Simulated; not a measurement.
Values are calculated unless marked as measured or tabulated.
Lv, configuration [Rn] 5f14 6d10 7s2 7p4 (a chosen configuration; the ground configuration is not known). Code: a radial shooting solver on a logarithmic mesh with Libxc functionals. Model: Dirac Kohn-Sham, LDA (Slater exchange, Perdew-Zunger correlation), spin-unpolarised, spherical densities, finite nucleus; open shells fill j = l - 1/2 first; Fermi nuclear charge, rms radius 6.12 fm (estimated from 0.836 A^(1/3) + 0.57 fm).

X-ray form factor f0, the Fourier transform of the density (f0(0) = 116):

| sin(theta)/lambda (1/angstrom) | f0 (electrons) |
|---|---|
| 0.05 | 114.332 |
| 0.1 | 110.141 |
| 0.15 | 104.817 |
| 0.2 | 99.235 |
| 0.25 | 93.790 |
| 0.3 | 88.651 |
| 0.4 | 79.489 |
| 0.5 | 71.732 |
| 0.6 | 65.134 |
| 0.8 | 54.584 |
| 1 | 46.699 |
| 1.25 | 39.519 |
| 1.5 | 34.268 |
| 2 | 26.490 |

Time and hardware: the run behind this took 0.3 s of wall time on one thread of Arm Neoverse N1. The host was shared with other jobs.
